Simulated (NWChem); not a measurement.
```json
[
 {"": "A", "SMILES": "O[Si](F)(F)F", "formula": "SiHOF3", "geometry optimised at": "PBE0/def2-SVP"},
 {"": "B", "SMILES": "O=C(O[SiH3])C", "formula": "C2H6O2Si", "geometry optimised at": "PBE-D3(BJ)/def2-SVP"},
 {"": "C", "SMILES": "[OH][Al]([OH])[SiH3]", "formula": "AlSiH5O2", "geometry optimised at": "PBE-D3(BJ)/def2-SVP"},
 {"": "D", "SMILES": "OB(P)P", "formula": "BP2H5O", "geometry optimised at": "PBE-D3(BJ)/def2-SVP"}
]
```

Question: Rank by static isotropic polarisability, lowest first, as NWChem gives it at PBE/6-31+G*. Flexible species stand in one conformer each, which need not be the lowest.

Answer: A (26.1 bohr³), B (56.8 bohr³), C (63.5 bohr³), D (73.3 bohr³)
